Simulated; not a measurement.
Reactions of `CN(C)[SiH3]`.

Computed with an electronic-structure code on PBE0-D4/def2-TZVP structures; ΔE is electronic, products minus reactants. CCSD(T)/CBS is the MP2 limit (def2-TZVPP, def2-QZVPP) plus CCSD(T) − MP2 in def2-TZVPP, frozen cores. This one scheme is used for every species. Elements past krypton have def2 core potentials. For Ge, Se, Sn outer-core shells are correlated without core-valence functions, which leaves a few kJ/mol of doubt a bond. Scalar relativity is left out up to krypton. One conformer a species, not always the lowest.

```json
{"reaction": "`CN(C)[SiH3]` + `CC1C=N1` → `CC1=NC1C` + `CN[SiH3]`", "HF/CBS(def2) (kJ/mol)": "-68"}
{"reaction": "`CN(C)[SiH3]` + `[AlH2][SeH]` → `[AlH2][Se][SiH3]` + dimethylamine", "HF/CBS(def2) (kJ/mol)": "-18"}
{"reaction": "`CN(C)[SiH3]` + `[OH][SnH3]` → `[SiH3][O][SnH3]` + dimethylamine", "HF/CBS(def2) (kJ/mol)": "-82"}
{"reaction": "`CN(C)[SiH3]` + `C=C=C(O)Cl` → `C=C=C(Cl)O[SiH3]` + dimethylamine", "HF/CBS(def2) (kJ/mol)": "-51"}
{"reaction": "`CN(C)[SiH3]` + `[OH][Ge][O][SiH3]` → `[SiH3][O][Ge][O][SiH3]` + dimethylamine", "HF/CBS(def2) (kJ/mol)": "-71"}
{"reaction": "`CN(C)[SiH3]` + `F[CH2][SnH3]` → `F[CH2][SnH2][SiH3]` + dimethylamine", "HF/CBS(def2) (kJ/mol)": "23"}
{"reaction": "`CN(C)[SiH3]` + `C[SiH](N)S` → `CN[SiH](C)S` + `CN[SiH3]`", "HF/CBS(def2) (kJ/mol)": "10"}
{"reaction": "`CN(C)[SiH3]` + `[OH][GeH]([OH])[OH]` → `C[O][GeH]([OH])[OH]` + `CN[SiH3]`", "HF/CBS(def2) (kJ/mol)": "17"}
{"reaction": "`CN(C)[SiH3]` + `Cc1ccno1` → `Cc1cc(C)on1` + `CN[SiH3]`", "HF/CBS(def2) (kJ/mol)": "-53"}
{"reaction": "`CN(C)[SiH3]` + H₂ → SiH₄ + dimethylamine", "HF/CBS(def2) (kJ/mol)": "2"}
```

Give the CCSD(T)/CBS values in the same order. (Best estimate.)

The calculation gave: -61, -22, -63, -41, -54, 11, 14, 30, -48, 24 kJ/mol.

Largest T1 diagnostic: 0.015, for `Cc1ccno1`.

Wall times of runs on species here (2 to 14 atoms): PBE0-D4/def2-TZVPP single point (23 runs), 0.05 to 5.5 s each on 2 to 4 threads, plus one NVIDIA H100 GPU for 2 of the runs; PBE0-D4/def2-TZVP vibrational analysis (20 runs), 0.15 s to 4.4 min each on 2 to 4 threads, plus one NVIDIA H100 GPU for 2 of the runs. They ran on various AMD EPYC, Arm Neoverse and Intel Xeon processors (where recorded). Some hosts and some GPUs were shared with other jobs. The program was a development build.
